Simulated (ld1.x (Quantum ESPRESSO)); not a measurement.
lutetium: TM pseudisation with PBE, fully relativistic reference atom.

ld1.x (Quantum ESPRESSO) 7.5 input, shortened:

```
&input
   title='Lu', zed=71., rel=2, dft='PBE', iswitch=3,
   config='[Xe] 4f14 5d1 6s1 6p0', rel_dist='average'
 /
 &inputp
   pseudotype=2, tm=.true., lloc=2,
   nlcc=.true.
 /
4
5S  1  0   2.00   0.00  1.35  1.35  0.0
5P  2  1   6.00   0.00  2.40  2.40  0.0
4F  4  3  14.00   0.00  0.60  0.60  0.0
5D  3  2   1.00   0.00  2.45  2.45  0.0
 &test
   configts(1)='4f14 5s2 5p6 5d1 6s1 6p0'
 /
```

Open shells are filled in proportion to 2j + 1 (rel_dist='average').

Occupied shells without a wave of their own: 6s. They enter only through the test configuration that unscreens the potential, and ld1.x also counts them in the model core charge.

Q: Does this generation succeed?

A: No. ld1.x (Quantum ESPRESSO) 7.5 stopped with "run_pseudo: Errors in PS-KS equation": the pseudo-atom solver did not find the valence states with the expected number of nodes, which is the usual sign of a ghost state. Before that it printed "Warning: n=2, l=0 expected 1 nodes, found 2".

Timing: the calculation behind this lasted 1.6 s of wall time on one thread (processor not recorded).
